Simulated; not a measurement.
Cost and result for the atomization energy of C2H5NOSSi (`C#C[Si](N)(O)S`) (11 atoms, 10 bonds).

| atom | x (Å) | y (Å) | z (Å) |
| --- | --- | --- | --- |
| C1 | -1.8124 | 0.2210 | 1.7944 |
| C2 | -0.9961 | 0.0454 | 0.9237 |
| Si3 | 0.2057 | -0.2283 | -0.4241 |
| N4 | 1.7335 | 0.1736 | 0.1770 |
| O5 | 0.1112 | -1.7816 | -0.9381 |
| S6 | -0.2479 | 0.9696 | -2.1257 |
| H7 | -2.5325 | 0.3791 | 2.5644 |
| H8 | 2.5169 | 0.2961 | -0.4426 |
| H9 | 2.0119 | -0.0874 | 1.1086 |
| H10 | -0.7502 | -2.1086 | -1.2043 |
| H11 | -0.2402 | 2.1210 | -1.4333 |

Charge 0, multiplicity 1. All single points use the PBE0-D4/def2-TZVP geometry. It is one conformer, not always the lowest. Program: an electronic-structure code. All runs use 4 threads of an Arm Neoverse V1 on a shared host. Times are those of one run each, without the atoms' runs, and a repeat can differ threefold. Electronic energies, without spin–orbit coupling; frozen cores. CCSD(T)/CBS adds CCSD(T) − MP2 in def2-TZVPP to the MP2 limit, and its time is that of the two runs behind it. T1 = 0.012. HSE06 is the plane-wave form, built on full-range PBE exchange.

CCSD(T)/CBS is a level of theory with its own doubt, some kJ/mol a heavy atom from the limit and from the frozen cores, so smaller differences don't rank the functionals.

```json
{"level": "LDA (SPW92)/def2-TZVPP", "functions": "278", "wall time": "1.7 s"}
{"level": "revPBE-D4/def2-TZVPP", "functions": "278", "wall time": "2.7 s"}
{"level": "PBE-D4/def2-TZVPP (with forces)", "functions": "278", "wall time": "3.3 s"}
{"level": "PBE0-D4/def2-TZVPP", "functions": "278", "wall time": "4.3 s"}
{"level": "BHLYP-D4/def2-TZVPP", "functions": "278", "wall time": "4.6 s"}
{"level": "HSE06-D4/def2-TZVPP", "functions": "278", "wall time": "4.7 s"}
{"level": "r2SCAN-D4/def2-TZVPP (with forces)", "functions": "278", "wall time": "6.5 s"}
{"level": "PBE-QIDH/def2-TZVPP", "functions": "278", "wall time": "8 s"}
{"level": "CCSD(T)/def2-SVP", "functions": "117", "wall time": "8.5 s"}
{"level": "ωB97X-V/def2-TZVPP", "functions": "278", "wall time": "11 s"}
{"level": "MP2/def2-QZVPP", "functions": "518", "wall time": "32 s"}
{"level": "CCSD(T)/def2-TZVPP", "functions": "278", "wall time": "4.9 min"}
{"level": "CCSD(T)/CBS(def2)", "functions": "–", "wall time": "5.4 min"}
```

(1) What atomization energy does each give, and how far from CCSD(T)/CBS? (Best estimate.)

## Answers

(1) Computed: 
```
                             level  atomization (kJ/mol)  difference from CCSD(T)/CBS  per bond
            LDA (SPW92)/def2-TZVPP                5051.2                        657.5      65.8
              revPBE-D4/def2-TZVPP                4364.3                        -29.4      -2.9
   PBE-D4/def2-TZVPP (with forces)                4486.5                         92.8       9.3
                PBE0-D4/def2-TZVPP                4379.0                        -14.7      -1.5
               BHLYP-D4/def2-TZVPP                4217.6                       -176.1     -17.6
               HSE06-D4/def2-TZVPP                4382.7                        -11.0      -1.1
r2SCAN-D4/def2-TZVPP (with forces)                4386.0                         -7.7      -0.8
               PBE-QIDH/def2-TZVPP                4343.5                        -50.2      -5.0
                  CCSD(T)/def2-SVP                4035.1                       -358.6     -35.9
                ωB97X-V/def2-TZVPP                4392.5                         -1.2      -0.1
                    MP2/def2-QZVPP                4455.7                         62.0       6.2
                CCSD(T)/def2-TZVPP                4247.5                       -146.2     -14.6
                 CCSD(T)/CBS(def2)                4393.7                          0.0       0.0
```

From r2SCAN to r2SCAN0 (25 % exact exchange), in def2-TZVPP and without D4, the atomization energy moves by −94.0 kJ/mol: exact exchange takes away binding that semilocal exchange gives to molecules. At CCSD(T), def2-SVP lies −358.6 kJ/mol from the extrapolated value and def2-TZVPP −146.2 kJ/mol: correlation converges slowly with the basis, and small sets miss more of it in the bonded molecule than in its fragments. The D4 term adds +47.5 kJ/mol with B3LYP and +25.1 kJ/mol with PBE0; it sums over pairs of atoms, weighted by their polarisabilities, and B3LYP, whose exchange is more repulsive, gets the larger term.

B3LYP here is the variant with VWN-RPA as its local correlation; programs differ in this.
